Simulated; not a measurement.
The program was given this input:
Input:
```yaml
crystal:
  periodic: [false, false, false]
  atoms:
    - {symbol: Si, position_ang: [-0.01404076, 0.00831523, -0.23681379]}
    - {symbol: Cl, position_ang: [-1.35951511, -1.59640339, 0.06376448]}
    - {symbol: Cl, position_ang: [-0.69409234, 1.97400179, 0.14967886]}
    - {symbol: Cl, position_ang: [2.06054932, -0.38170952, -0.09636064]}
    - {symbol: H, position_ang: [0.07855888, -0.04652422, 1.32498724]}
basis:
  gaussian:
    orbitals: 6-31G*
hamiltonian:
  xc: {name: SVWN5}
magnetization: {spin_polarized: true, initial_magnetization: 2}
```

Estimate the <S^2> that the program with SVWN5/6-31G* returns for this input.

2.002

What is the computed number of basis functions (SVWN5/6-31G*)?

78

Predict the total energy from SVWN5/6-31G*.

-1665.018707 Ha
